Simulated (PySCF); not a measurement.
B(H)(Cl)(OEt) (C2H6BClO), SMILES CCOBCl. Atoms are numbered in the order given.

```xyz
11

B     -0.2248    -0.3303     0.7413
H     -1.1243    -1.1221     0.8947
Cl     1.0477    -0.2344     1.9522
O     -0.1558     0.4816    -0.3142
C     -1.1183     0.4608    -1.3546
C     -0.5133    -0.0891    -2.6245
H     -1.9945    -0.1342    -1.0440
H     -1.4539     1.4995    -1.5024
H     -0.2089    -1.1386    -2.4930
H     -1.2432    -0.0422    -3.4465
H      0.3743     0.4920    -2.9146
```

Geometry optimised at PBE0-D3(BJ)/def2-SVP. The structure was generated by enumeration, and PubChem lists no compound with its InChIKey, so it may never have been made. The values are those of a single conformer.

All values below come from r2SCAN/def2-TZVP (PySCF).

ESP charges are fitted to the potential on shells at 1.4 to 2.0 van der Waals radii. Atomic charges (e):

```json
[
 {"atom": "B1", "IAO": "0.21", "Mulliken": "0.20", "meta-Löwdin": "0.18", "ESP fit": "0.21"},
 {"atom": "H2", "IAO": "-0.02", "Mulliken": "-0.01", "meta-Löwdin": "-0.01", "ESP fit": "-0.05"},
 {"atom": "Cl3", "IAO": "-0.10", "Mulliken": "-0.17", "meta-Löwdin": "-0.10", "ESP fit": "-0.14"},
 {"atom": "O4", "IAO": "-0.37", "Mulliken": "-0.24", "meta-Löwdin": "-0.34", "ESP fit": "-0.31"},
 {"atom": "C5", "IAO": "-0.03", "Mulliken": "0.03", "meta-Löwdin": "0.03", "ESP fit": "0.36"},
 {"atom": "C6", "IAO": "-0.43", "Mulliken": "-0.32", "meta-Löwdin": "-0.35", "ESP fit": "-0.50"},
 {"atom": "H7", "IAO": "0.13", "Mulliken": "0.08", "meta-Löwdin": "0.10", "ESP fit": "-0.01"},
 {"atom": "H8", "IAO": "0.15", "Mulliken": "0.10", "meta-Löwdin": "0.12", "ESP fit": "0.02"},
 {"atom": "H9", "IAO": "0.15", "Mulliken": "0.11", "meta-Löwdin": "0.12", "ESP fit": "0.16"},
 {"atom": "H10", "IAO": "0.15", "Mulliken": "0.11", "meta-Löwdin": "0.12", "ESP fit": "0.12"},
 {"atom": "H11", "IAO": "0.15", "Mulliken": "0.12", "meta-Löwdin": "0.12", "ESP fit": "0.14"}
]
```

Computed Mayer and Wiberg (Löwdin basis) orders of the bonds:
```json
[
 {"bond": "B1–H2", "Mayer": "0.97", "Wiberg": "0.91"},
 {"bond": "B1–Cl3", "Mayer": "1.25", "Wiberg": "2.17"},
 {"bond": "B1–O4", "Mayer": "1.37", "Wiberg": "1.99"},
 {"bond": "O4–C5", "Mayer": "0.88", "Wiberg": "1.33"},
 {"bond": "C5–C6", "Mayer": "1.00", "Wiberg": "1.34"},
 {"bond": "C5–H7", "Mayer": "0.96", "Wiberg": "0.86"},
 {"bond": "C5–H8", "Mayer": "0.97", "Wiberg": "0.87"},
 {"bond": "C6–H9", "Mayer": "0.97", "Wiberg": "0.90"},
 {"bond": "C6–H10", "Mayer": "0.97", "Wiberg": "0.90"},
 {"bond": "C6–H11", "Mayer": "0.97", "Wiberg": "0.90"}
]
```
